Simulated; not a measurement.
Kinetic energies: the exact non-interacting value of the Kohn-Sham orbitals and orbital-free approximations, as 100 (|E| - |E exact|)/|E exact|, negative where the magnitude is too small. Species: Es63+ [Kr]; Be2+ [He]; Rn [Rn]. Method: non-relativistic Kohn-Sham, exchange-only PBE, spin-polarised, spherical densities, point nucleus; computed with a radial shooting solver on a logarithmic mesh with Libxc functionals. Every spin shell is full or empty, so the densities are truly spherical. Functionals are evaluated on that one density, not self-consistently.

| functional | Es63+ | Be2+ | Rn |
|---|---|---|---|
| exact (hartree) | 27219.1 | 13.5740 | 21865.3 |
| Thomas-Fermi | -4.98 | -9.49 | -4.49 |
| TF + vW | +32.56 | +90.51 | +30.05 |
| TF + vW/5 | +2.53 | +10.51 | +2.41 |
| revAPBEK | +0.09 | +1.98 | +0.19 |
| Perdew 92 | -0.80 | +1.65 | -0.65 |
| Thakkar | -0.84 | +1.46 | -0.78 |
| PG1 | +13.23 | +53.57 | +12.07 |
| Ernzerhof | -0.55 | +5.23 | -0.46 |

Timing: 3 timed runs behind this needed 0.1 to 0.43 s of wall time each, on one thread (processor not recorded).
